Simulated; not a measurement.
Reactions of C₃H₈SSi (`CC[SiH2]C=S`).

Program: an electronic-structure code. Geometries: PBE0-D4/def2-TZVP. ΔE: electronic, gas phase. CCSD(T)/CBS is the MP2 limit (def2-TZVPP, def2-QZVPP) plus CCSD(T) − MP2 in def2-TZVPP, frozen cores. This one scheme is used for every species, atoms too. For atomizations the MP2-based limit and the directly extrapolated one differ by several kJ/mol either way, and by 10 to 25 for some Ge, Se and Sn compounds, so smaller differences from it don't rank the levels. DFT in def2-TZVPP. B3LYP here is the variant with VWN-RPA as its local correlation; programs differ in this. Open shells (•) are unrestricted, without spin–orbit coupling. Spin–orbit coupling would lower the free atoms: a little for C, S, Si. def2 core potentials past Kr. For Se, Sn outer-core shells are correlated without core-valence functions, so the limit isn't a true one: a few kJ/mol of doubt a bond, and 10 to 20 or more in all where bonds break to atoms. Scalar relativity is left out up to krypton. Each species was taken in one conformer, which may not be the lowest.

| reaction | ωB97M-V (kJ/mol) | B3LYP-D4 (kJ/mol) | PBE-D4 (kJ/mol) | r2SCAN-D4 (kJ/mol) | CCSD(T)/CBS(def2) (kJ/mol) |
| --- | --- | --- | --- | --- | --- |
| `CC[SiH2]C=S` → 3 C• + 8 H• + S• + Si• | 4755 | 4738 | 4810 | 4748 | 4739 |
| `CC[SiH2]C=S` + silanol → `CC[SiH2]O[SiH3]` + `C=S` | -107 | -110 | -91 | -105 | -108 |
| `CC[SiH2]C=S` + `[SnH4]` → `S=C[SiH2][SnH3]` + ethane | -28 | -38 | -43 | -38 | -38 |
| `CC[SiH2]C=S` → `[SiH3]C=S` + ethylene | 150 | 139 | 154 | 155 | 144 |
| `CC[SiH2]C=S` + `C=C(O)[SiH3]` → `C=C([SiH3])OC=S` + `CC[SiH3]` | 18 | 11 | 10 | 8 | 23 |
| `CC[SiH2]C=S` → `CCC=S` + `[SiH2]` | 241 | 239 | 247 | 262 | 245 |
| `CC[SiH2]C=S` + PH₃ → `CC[SiH2]P` + `C=S` | -15 | -15 | -21 | -19 | -18 |
| `CC[SiH2]C=S` → `C=S` + `CC[SiH]` | 235 | 235 | 241 | 257 | 240 |
| `CC[SiH2]C=S` + H₂S → `S=C[SiH2]S` + ethane | -63 | -66 | -67 | -68 | -65 |
| `CC[SiH2]C=S` + H₂Se → `S=C[SiH2][SeH]` + ethane | -63 | -67 | -68 | -69 | -68 |

Largest T1 diagnostic: 0.016, for `C=S`.

Wall times of runs on species here (3 to 15 atoms): PBE-D4/def2-TZVPP single point (21 runs), 0.2 to 3.8 s each on 2 to 4 threads, plus one NVIDIA H100 GPU for one of the runs; PBE0-D4/def2-TZVP vibrational analysis (17 runs), 0.9 s to 4.1 min each on 2 to 4 threads. They ran on various AMD EPYC and Arm Neoverse processors (where recorded). Some hosts and some GPUs were shared, so the times are rough. The program was a development build.
